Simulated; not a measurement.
Task: Charge is removed step by step from the 4s1/2 level of the osmium ion Os3+, starting from [Xe] 4f14 5d5. Method: Dirac Kohn-Sham, PBEsol, spin-unpolarised, spherical densities, finite nucleus; open shells fill j = l - 1/2 first; Fermi nuclear charge, rms radius 5.4126 fm; computed with a radial shooting solver on a logarithmic mesh with Libxc functionals. At the starting occupation the eigenvalue is -659.90 eV. Estimate the energy to remove one whole electron from this level, the eigenvalue at the end, and how far E(n) bends from a straight line.

Result: Delta-SCF 674.84 eV; final eigenvalue -690.13 eV; the deviation from the straight line is -3.780 eV at 0.5 electron removed, the largest on the grid computed. Slater's transition state (half an electron removed) gives 674.75 eV. Integrating minus the eigenvalue over the occupation (Janak's theorem) gives 674.84 eV. The mean slope of the eigenvalue, de/dn, is 30.2 eV per electron.

Time and hardware: 5 timed runs behind this took 0.16 to 0.17 s of wall time each (median 0.16 s), on one thread (processor not recorded).
